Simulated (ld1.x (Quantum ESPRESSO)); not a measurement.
PBE PAW dataset for nickel (Ni), fully relativistic all-electron reference.

Ni, PAW, made with ld1.x (Quantum ESPRESSO) 7.5 (PBE, fully relativistic). Core [Ne] 3s2, reference 3p6 3d7 4s0 4p0 (charge +3). Waves: 4s (bound, empty): rcut 1.35, rcutus 1.60 bohr; 4s channel at -0.3 Ry: rcut 1.35, rcutus 1.60 bohr; 3p (bound): rcut 1.05, rcutus 1.30 bohr; 4p (bound, empty): rcut 1.05, rcutus 1.30 bohr; 3d (bound): rcut 1.00, rcutus 1.40 bohr; 3d channel at -2.55 Ry: rcut 1.00, rcutus 1.40 bohr. Local part: all-electron potential smoothed inside 1.30 bohr (lloc = -1). Core correction: Bessel-smoothed model core, default radius (core density twice the valence density). Augmentation charge: BESSEL, radius 0.75 bohr.

Open shells are filled in proportion to 2j + 1 (rel_dist='average').

All-electron outer shells of the reference configuration (PBE, scalar-relativistic, ld1.x):

```csv
shell,level (eV),outermost node (bohr),outermost maximum (bohr)
3s,-150.58,0.30,0.64
3p,-110.71,0.27,0.64
3d,-47.06,–,0.62
4s,-33.48,0.90,1.88
4p,-25.45,0.96,2.15
```

Results:

```
Configuration tests : 5 of 7 tests not solved or not reliable; not counted: 3p6 3d8.5 4s1.5 4p0 (solver errors, printed error -3035 eV); 3p6 3d8 4s2 4p0 (solver errors, printed error -2975 eV); 3p5 3d8 4s2 4p0 (solver errors, printed error -2567 eV); 2 more
```

The ghost test of this file was not conclusive.

Generation and tests took about 7.8 s on one core of a shared server CPU.
